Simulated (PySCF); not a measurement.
Spectrum to structure. Theory: TDDFT PBE0/def2-SVPD, vertical, gas phase, core orbitals frozen in the response in PySCF. Geometries: GFN2-xTB, one conformer each.

```tsv
state	ν̃ (cm⁻¹)	f	main configurations (H = HOMO, L = LUMO)
S1	49190	0.021	H→L (79%), H→L+1 (12%)
S2	49950	0.020	H-1→L (76%), H→L+1 (10%), H-1→L+1 (8%)
S3	51160	0.0041	H→L+1 (70%), H→L (16%)
S4	52150	0.011	H-1→L+1 (62%), H-1→L+2 (12%), H-1→L (11%)
S5	55140	0.0073	H→L+2 (83%)
S6	56540	0.0026	H→L+3 (55%), H-1→L+2 (18%)
S7	56840	0.040	H-1→L+2 (37%), H→L+3 (27%), H-1→L+1 (13%)
S8	58980	0.023	H→L+5 (73%), H→L+4 (12%)
```

Triplets computed (Tamm–Dancoff): 5.77, 5.91, 6.08 eV.

Orbital energies (eV): HOMO-3 -9.03, HOMO-2 -8.43, HOMO-1 -7.34, HOMO -7.11, LUMO 0.21, LUMO+1 0.47, LUMO+2 0.88.

Question: Which candidate is it? All have the formula C3H9NSSi.
A. `C/N=C\[SiH2]SC`
B. `[H]/N=C\CCS[SiH3]`
C. `S[SiH2]NC1CC1`

Answer: C. Its S1, at 6.10 eV, is the highest among the candidates; the nearest of the others has S1 at 5.02 eV. S1 is HOMO→LUMO (79%), HOMO→LUMO+1 (12%). Löwdin shares by element: HOMO nitrogen 50%, carbon 16% or more, silicon 9% (atoms not listed hold the other 25%); LUMO sulfur 36%, silicon 23%, hydrogen 23% or more (atoms not listed hold the other 18%). At the same level the other candidates give, for their lowest levels:
- `C/N=C\[SiH2]SC`: 3.92 eV (f 0.000); 4.58 eV (f 0.004); 5.54 eV (f 0.002); 6.04 eV (f 0.013); 6.32 eV (f 0.048); T1 3.11 eV; HOMO -6.90, LUMO -1.20 eV
- `[H]/N=C\CCS[SiH3]`: 5.02 eV (f 0.005); 5.46 eV (f 0.003); 5.71 eV (f 0.015); 6.20 eV (f 0.003); 6.42 eV (f 0.007); T1 4.24 eV; HOMO -6.98, LUMO -0.47 eV

Shape of the structure used: `[SH:1][SiH2:2][NH:3][CH:4]1[CH2:5][CH2:6]1`: S1–Si2–N3–C4 175°, Si2–N3–C4–C5 -70°, H–S1–Si2–N3 -56°.

Run times: 3 timed runs behind this (TDDFT PBE0/def2-SVPD; inputs of 15 atoms) needed 38 to 53 s of wall time each, on one thread of Arm Neoverse N1 or Arm Neoverse V1 (where recorded). Some hosts were shared with other jobs.
